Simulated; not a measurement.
Neutral dubnium, configuration [Rn] 5f12.5 6d4 7s1.5 7p1 (fractional occupations, a model configuration). Calculated with a radial shooting solver on a logarithmic mesh with Libxc functionals: Dirac Kohn-Sham, BLYP, spin-unpolarised, spherical densities, finite nucleus; open shells fill j = l - 1/2 first; Fermi nuclear charge, rms radius 5.96 fm (estimated from 0.836 A^(1/3) + 0.57 fm).

Spin-orbit splittings of the eigenvalues, e(l+1/2) - e(l-1/2), with zeta = 2 splitting/(2l+1) and mean radii in bohr:

| shell | occ. | splitting (eV) | zeta (eV) | <r> j=l-1/2 | <r> j=l+1/2 |
|---|---|---|---|---|---|
| 2p | 6 | 7573 | 5049 | 0.03592 | 0.04809 |
| 3p | 6 | 1804 | 1202 | 0.1111 | 0.1328 |
| 3d | 10 | 332.0 | 132.8 | 0.1136 | 0.1197 |
| 4p | 6 | 500.3 | 333.5 | 0.2531 | 0.2937 |
| 4d | 10 | 85.92 | 34.37 | 0.2861 | 0.2974 |
| 4f | 14 | 24.54 | 7.012 | 0.2781 | 0.2834 |
| 5p | 6 | 135.8 | 90.50 | 0.5278 | 0.6106 |
| 5d | 10 | 19.90 | 7.959 | 0.6572 | 0.6840 |
| 5f | 12.5 | 3.509 | 1.003 | 0.8641 | 0.8872 |
| 6p | 6 | 24.12 | 16.08 | 1.198 | 1.451 |
| 6d | 4 | 1.480 | 0.5921 | 2.159 | 2.357 |
| 7p | 1 | 1.400 | 0.9336 | 3.972 | 5.336 |

The calculation behind this needed 0.24 s of wall time on one thread (processor not recorded).
